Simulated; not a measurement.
Species: Cm0.5+. Configuration: [Ar] 3d(up 5, down 4.5) 4s2 4p6 4d10 4f14 5s2 5p6 5d10 5f7 6s2 6p6 6d1 7s2 (fractional occupations, a model configuration). All-electron calculation, scalar-relativistic Kohn-Sham, PBE, spin-polarised, spherical densities, finite nucleus; open shells are filled with parallel spins first (spin-orbit coupling, left out, can overturn this in heavy ions); Fermi nuclear charge, rms radius 5.8153 fm. Program: a radial shooting solver on a logarithmic mesh with Libxc functionals.

Normalised radial functions P(r) = r R(r), r in bohr:

r	6p down	5f up
0.000616	0.0012	0.0000
0.0008483	0.0020	0.0000
0.001159	0.0033	0.0000
0.001596	0.0054	0.0000
0.002198	0.0089	0.0000
0.003027	0.0147	0.0000
0.004168	0.0238	0.0000
0.005695	0.0375	0.0000
0.007842	0.0584	0.0001
0.0108	0.0874	0.0002
0.01487	0.1229	0.0007
0.02032	0.1564	0.0022
0.02798	0.1711	0.0064
0.03853	0.1360	0.0178
0.05307	0.0265	0.0457
0.07308	-0.1347	0.1067
0.09984	-0.2338	0.2147
0.1375	-0.1263	0.3703
0.1893	0.1731	0.5025
0.2607	0.3233	0.4690
0.3562	0.0283	0.1613
0.4906	-0.4233	-0.3733
0.6756	-0.3432	-0.8528
0.9303	0.3177	-1.0027
1.281	0.8577	-0.8214
1.75	0.8433	-0.5161
2.41	0.4837	-0.2479
3.319	0.1703	-0.0912
4.571	0.0342	-0.0240
6.245	0.0035	-0.0042
8.6	0.0001	-0.0004
11.84	0.0000	0.0000

6p down: eigenvalue -29.040 eV, 4 radial nodes at r = 0.0561, 0.159, 0.363, 0.810 bohr, <r> = 1.67 bohr, 90 % of the charge inside 2.42 bohr. 5f up: eigenvalue -14.867 eV, 1 radial node at r = 0.396 bohr, <r> = 1.16 bohr, 90 % of the charge inside 1.83 bohr.

Cost: the run behind this took 0.37 s (wall time) on one thread (processor not recorded).
